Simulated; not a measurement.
CH3Si, charge +1, singlet, geometry from GFN2-xTB (a state made from the parent by changing its charge); B3LYP/def2-TZVP.

Here is a job for the program.
Input:
```yaml
crystal:
  periodic: [false, false, false]
  atoms:
    - {symbol: C, position_ang: [-1.13716140, 0.13829915, 0.00803847]}
    - {symbol: Si, position_ang: [0.58617086, -0.07128885, -0.00414358]}
    - {symbol: H, position_ang: [-1.81304633, -0.69659217, 0.17657780]}
    - {symbol: H, position_ang: [-1.59552052, 1.11113481, -0.15248302]}
    - {symbol: H, position_ang: [2.02514325, -0.24629361, -0.01431551]}
basis:
  gaussian:
    orbitals: def2-TZVP
    point_charges:
      - {charge: -1.0, position_ang: [1.4699, 1.2713, 4.9562]}
hamiltonian:
  xc: b3lyp
total_charge: 1
```

What does the program print? Leave out banner, timings and long lists.


```
Functional definition: B3LYP
573 factors; their error is unknown
mean field evaluation 1: about -8933.8991 eV, gradient 9.2e1 eV
mean field evaluation 2: about -8825.7626 eV, gradient 1.5e2 eV
mean field evaluation 4: about -8955.4175 eV, gradient 1.2e1 eV
mean field evaluation 8: about -8955.8386 eV, gradient 6.8e-2 eV
mean field evaluation 16: about -8955.8591 eV, gradient 6.8e-5 eV
mean field -8955.85910267 eV, -329.1217515238 hartree, gradient 6.8e-5 eV, S^2 0.000000; 0 other end points of the search recorded, 0 dependent functions left out
reference -8955.85930763 eV, -329.1217590558 hartree; 11, 11 occupied and 75, 75 virtual orbitals, 573 factors
Total energy: -8955.85930763 eV, -329.1217590558 hartree
```
